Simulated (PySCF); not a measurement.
**BHandHLYP on Po (polonium, neutral)**

Configuration: [Xe] 4f14 5d10 6s2 6p4, high-spin 3P determinant. All numbers are calculated (PySCF 2.14, a scalar-relativistic core potential, in aug-cc-pVTZ-PP with ECP60MDF (6s5p4d2f, 55 functions)).

```
Total energy                                                  : -237.6877 hartree
One-electron energy                                           : -412.5144 hartree
Hartree (Coulomb) energy                                      : 193.0048 hartree
Exchange-correlation energy                                   : -18.1780 hartree
⟨S²⟩                                                          : 2.0038
⟨L²⟩                                                          : 2.022
Sum of ⟨r⟩                                                    : 34.61 bohr
Sum of ⟨r²⟩                                                   : 69.22 bohr²
Traceless quadrupole moment −½Σ⟨3z² − r²⟩ along its main axis : -3.46 e·bohr²
```

```
shell  electrons  mean orbital energy (eV)  spread (eV)  rms radius, mean of both spins (bohr)
 5s α          1                   -184.79            0                                  0.872
 5s β          1                   -184.54            0                                  0.872
 5p α          3                   -117.70        0.503                                  0.988
 5p β          3                   -117.50        0.269                                  0.988
 5d α          5                   -38.249        0.593                                   1.26
 5d β          5                   -37.981        0.376                                   1.26
 6s α          1                   -20.860            0                                   2.22
 6s β          1                   -18.562            0                                   2.22
 6p α          3                    -8.057        1.012                                   3.00
 6p β          1                    -6.791            0                                   3.00
```

Energies and moments cover only the electrons outside the core potential. Spin-orbit coupling is strong in this species (close to jj coupling), so the high-spin LS determinant is a model state, not a physical level.
